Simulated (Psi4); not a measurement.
HF2O, charge +1, singlet, geometry from GFN2-xTB; MP3/aug-cc-pVDZ run with Psi4.

The Psi4 input:
```
memory 2 GB

molecule mol {
1 1
  F    -0.021022    1.090998   -0.294972
  O     0.159189    0.002840    0.494662
  F    -0.050006   -1.095741   -0.273088
  H    -0.634258    0.019968    1.155242
}

set basis aug-cc-pvdz
set reference rhf
set freeze_core true

energy('mp3')
print_variables()
```

It wrote (shortened):

```
    Information: MP3 default algorithm changed to DF in August 2020. Use `set mp_type conv` for previous behavior.
    For method 'MP3', SCF Algorithm Type (re)set to DISK_DF.

   => Loading Basis Set <=

    Name: AUG-CC-PVDZ
    Role: ORBITAL
    Keyword: BASIS

         ---------------------------------------------------------
                                   SCF
               by Justin Turney, Rob Parrish, Andy Simmonett
                          and Daniel G. A. Smith
                              RHF Reference
         ---------------------------------------------------------

  ==> Geometry <==

    Molecular point group: c1
    Full point group: C1

    Geometry (in Angstrom), charge = 1, multiplicity = 1:

       Center              X                  Y                   Z               Mass
    ------------   -----------------  -----------------  -----------------  -----------------
         F           -0.031159807219     1.091444542203    -0.263774021749    18.998403162730
         O            0.149051192781     0.003286542203     0.525859978251    15.994914619570
         F           -0.060143807219    -1.095294457797    -0.241890021749    18.998403162730
         H           -0.644395807219     0.020414542203     1.186439978251     1.007825032230

  Running in c1 symmetry.

  Rotational constants: A =      1.84754  B =      0.36507  C =      0.31322 [cm^-1]
  Rotational constants: A =  55387.75481  B =  10944.52196  C =   9390.15527 [MHz]
  Nuclear repulsion =   84.875852354751686

  Charge       = 1
  Multiplicity = 1
  Electrons    = 26
  Nalpha       = 13
  Nbeta        = 13

  ==> Algorithm <==

  SCF Algorithm Type is DISK_DF.
  DIIS enabled.
  MOM disabled.
  Fractional occupation disabled.
  Guess Type is SAD.
  Energy threshold   = 1.00e-08
  Density threshold  = 1.00e-08
  Integral threshold = 1.00e-12

  ==> Primary Basis <==

  Basis Set: AUG-CC-PVDZ
    Blend: AUG-CC-PVDZ
    Number of shells: 32
    Number of basis functions: 78
    Number of Cartesian functions: 84
    Spherical Harmonics?: true
    Max angular momentum: 2

   => Loading Basis Set <=

    Name: (AUG-CC-PVDZ AUX)
    Role: JKFIT
    Keyword: DF_BASIS_SCF

  ==> Integral Setup <==

  ==> DiskDFJK: Density-Fitted J/K Matrices <==

    J tasked:                  Yes
    K tasked:                  Yes
    wK tasked:                  No
    Integrals threads:           1
    Algorithm:                Core
    Integral Cache:           SAVE
[...]
  @DF-RHF Final Energy:  -273.66993810203513
    Total Energy =                       -273.6699381020351893
  DIE_IF_NOT_CONVERGED          => (empty)
[...]
  ZORA_RADIAL_POINTS            => (empty)
  ZORA_SPHERICAL_POINTS         => (empty)

	For this residual convergence, default PCG convergence is:     1.00e-07
	For this energy convergence, default residual convergence is:     3.16e-07

 ==============================================================================
 ==============================================================================
 ==============================================================================

                     DF-MP3
              Program Written by Ugur Bozkaya
              Latest Revision September 9, 2017

 ==============================================================================
 ==============================================================================
 ==============================================================================

	MO spaces...

	 FC   OCC   VIR   FV
	----------------------
	  3   10    65    0

	Number of basis functions in the DF-CC basis: 239

	Total memory requirement for DF+CC int:     21.97 MB

	Computing DF-MP2 energy ...
	=======================================================================
	Nuclear Repulsion Energy (a.u.)    :    84.87585235475169
	DF-HF Energy (a.u.)                :  -273.66993810203513
	REF Energy (a.u.)                  :  -273.66993810203513
	DF-MP2 Correlation Energy (a.u.)   :    -0.61665568180867
	DF-MP2 Total Energy (a.u.)         :  -274.28659378384378
	=======================================================================

	=======================================================================
	================ MP3 FINAL RESULTS ====================================
	=======================================================================
	Nuclear Repulsion Energy (a.u.)    :    84.87585235475169
	SCF Energy (a.u.)                  :  -273.66993810203513
	REF Energy (a.u.)                  :  -273.66993810203513
	3rd Order Energy (a.u.)            :    -0.00324438223197
	DF-MP2.5 Correlation Energy (a.u.) :    -0.61827787292464
	DF-MP2.5 Total Energy (a.u.)       :  -274.28821597495977
	DF-MP3 Correlation Energy (a.u.)   :    -0.61990006404061
	DF-MP3 Total Energy (a.u.)         :  -274.28983816607575
	=======================================================================

  Variable Map:
  ----------------------------------------------------------------------------
[...]
  Array Variable Map:
  ----------------------------------------------------------------------------
[...]
[...]
```
